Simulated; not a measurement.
Md8+, 93 electrons, occupied as [Rn] 5f7. All-electron calculation, scalar-relativistic Kohn-Sham, LDA (Slater exchange, VWN5 correlation), spin-polarised, spherical densities, finite nucleus; open shells are filled with parallel spins first (spin-orbit coupling, left out, can overturn this in heavy ions); Fermi nuclear charge, rms radius 5.89 fm (estimated from 0.836 A^(1/3) + 0.57 fm). Program: a radial shooting solver on a logarithmic mesh with Libxc functionals.

Radial electron density D(r) = 4 pi r^2 rho(r):

r (bohr)   D(r) (e/bohr)   spin D(r)
0.0006681          22.54  -0.0000512
0.0007715          26.90  -0.0000608
0.000891           31.97  -0.0000717
0.001037           38.19  -0.0000850
0.001198           44.97  -0.0000992
0.001384           52.65   -0.000115
0.001611           61.77   -0.000133
0.00186            71.33   -0.000151
0.002148           81.70   -0.000170
0.002501           93.31   -0.000191
0.002888           104.7   -0.000209
0.003362           116.6   -0.000227
0.003883           127.2   -0.000241
0.004485           136.6   -0.000252
0.005221           144.5   -0.000261
0.006029           149.3   -0.000268
0.006963           151.0   -0.000279
0.008106           149.4   -0.000302
0.009362           145.1   -0.000346
0.01081            139.3   -0.000431
0.01259            133.4   -0.000585
0.01454            130.6   -0.000814
0.01679            132.8    -0.00114
0.01954            142.2    -0.00160
0.02257            157.5    -0.00212
0.02607            176.3    -0.00263
0.03035            194.3    -0.00296
0.03505            203.8    -0.00259
0.04047            201.9   -0.000397
0.04712            188.6     0.00688
0.05441            172.3      0.0246
0.06335            162.3      0.0681
0.07316            167.0       0.154
0.08449            183.1       0.316
0.09836            198.6       0.611
0.1136             196.6        1.04
0.1312             174.7        1.60
0.1527             144.3        2.25
0.1764             129.2        2.74
0.2037             135.0        2.86
0.2371             148.5        2.39
0.2739             145.9        1.44
0.3163             121.1       0.402
0.3682             85.59     -0.0192
0.4252             62.36       0.858
0.4911             54.45        3.09
0.5717             52.97        6.20
0.6603             48.22        8.67
0.7625             39.04        9.69
0.8877             29.03        8.93
1.025              21.92        6.94
1.193              16.22        4.44
1.378              11.24        2.40
1.592              6.648        1.05
1.853              3.029       0.328
2.14               1.105      0.0769
2.472             0.2995      0.0108
2.877            0.05228    0.000211
3.323           0.006717   -0.000165
3.838          0.0005540  -0.0000293

D(r) has 4 maxima, at r = 0.00702, 0.0368, 0.104, 0.251 bohr, and minima at 0.0148, 0.0649, 0.181 bohr, inside which lie 1.81, 10.68, 30.16 electrons.

Run time: the run behind this took 0.34 s on one thread (processor not recorded).
